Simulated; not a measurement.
Input:

Input:
```yaml
crystal:
  periodic: [false, false, false]
  atoms:
    - {symbol: F, position_ang: [-1.95477787, 0.89537112, -0.04305577]}
    - {symbol: C, position_ang: [-1.45726719, -0.39229940, 0.25125928]}
    - {symbol: Br, position_ang: [0.79584681, -0.13801279, -0.01053057]}
    - {symbol: H, position_ang: [-1.51803441, -0.87409582, -0.75148368]}
basis:
  gaussian:
    orbitals: def2-TZVPD
hamiltonian:
  xc: {name: B2PLYP}
total_charge: -1
magnetization: {spin_polarized: false}
correlation: {electrons: outside_noble_gas}
```

Problem. Which total energy does the run end on?

Solution. -2712.23307 Eh (B2PLYP/def2-TZVPD). The basis has 143 functions.

It need not be the lowest isomer of its formula. Whether it binds its extra electron was not tested at this geometry.
